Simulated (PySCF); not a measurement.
Finite-field polarisability of Kr⁺ (krypton, charge +1)

[Ar] 3d10 4s2 4p5, 2P determinant. All numbers are calculated (PySCF 2.14, a scalar-relativistic core potential, in aug-cc-pwCVTZ-PP with ECP10MDF). Frozen: 3s2 3p6 3d10. Energy changes in a uniform field (μhartree):

| axis | F (au) | HF | MP2 | CCSD | CCSD(T) |
| --- | --- | --- | --- | --- | --- |
| x | 0.0044 | -99.263 | -99.859 | -99.658 | -99.806 |
| x | 0.0088 | -397.088 | -399.479 | -398.674 | -399.267 |
| y | 0.0043 | -99.450 | -100.581 | -100.418 | -100.661 |
| y | 0.0086 | -397.871 | -402.401 | -401.750 | -402.724 |

By symmetry the remaining axis equals y.

**Question.** Derive α along x at CCSD(T) from the two fields.

**Answer.** With ΔE = −αF²/2 − γF⁴/24, α = −(16 ΔE(F) − ΔE(2F))/(6F²) = 10.31 bohr³.

**Question.** And the mean polarisability at each level?

**Answer.** The components xx, yy, zz at CCSD(T) are 10.31, 10.89, 10.89, the third axis being equal by symmetry to one of the two computed. Means: HF 10.59, MP2 10.69, CCSD 10.67, CCSD(T) 10.70 bohr³.
